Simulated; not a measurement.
Cu(IMe)(CN) (C6H8CuN3). Charge 0, multiplicity 3. Geometry PBE-D4/def2-SVP, that of the neutral singlet.

Cartesian coordinates in Å:
```
Cu 1.164 0.609 -1.637
C 0.114 0.061 -0.157
N -1.251 0.068 -0.046
C -2.139 0.523 -1.104
C -1.661 -0.411 1.189
C -0.520 -0.731 1.881
N 0.544 -0.436 1.044
C 1.948 -0.621 1.378
H -2.804 -0.298 -1.438
H -2.756 1.376 -0.758
H -1.510 0.850 -1.954
H -2.714 -0.487 1.474
H -0.387 -1.139 2.888
H 2.547 -0.302 0.504
H 2.227 -0.004 2.255
H 2.162 -1.686 1.597
C 2.193 1.145 -3.096
N 2.843 1.482 -4.021
```

At PBE0-D4/def2-TZVP a singlet of charge 0 lies 4.17 eV below the triplet at the same geometry.

Task: Estimate the α-spin orbital energies around the gap (eV) with PBE-D4/def2-TZVP, r2SCAN-D4/def2-TZVP, PBE0-D4/def2-TZVP.

Result: 
```
orbital  PBE-D4/def2-TZVP  r2SCAN-D4/def2-TZVP  PBE0-D4/def2-TZVP
 HOMO−5             -7.08                -7.53              -8.90
 HOMO−4             -7.02                -7.37              -8.63
 HOMO−3             -6.71                -7.09              -8.61
 HOMO−2             -6.66                -6.96              -8.54
 HOMO−1             -6.44                -6.82              -7.47
   HOMO             -1.92                -2.12              -2.83
   LUMO             -1.55                -1.29              -0.84
 LUMO+1             -1.02                -0.86               0.13
 LUMO+2             -0.21                 0.19               0.15
 LUMO+3              0.11                 0.33               0.52
 LUMO+4              0.43                 1.17               1.35
 LUMO+5              0.45                 1.26               1.47
 β HOMO             -6.12                -6.23              -7.01
 β LUMO             -5.98                -5.92              -5.22
```

Wall time of the runs with 18 atoms in the input: PBE-D4/def2-TZVP single point, 7.5 s; r2SCAN-D4/def2-TZVP single point, 9.5 s; PBE0-D4/def2-TZVP single point, 21 s. They ran on one NVIDIA H100 GPU, with 2 threads of AMD EPYC 7R13. Launch command: `dft run in.yaml --threads 2 --pin off --events-out ev --progress --plain --max-ram 32768MiB --backend cuda --devices 0, --max-vram 18GiB`. The times give a sense of scale, and aren't a controlled comparison. The hosts and some GPUs were shared, so the times are rough. The program was a development build.
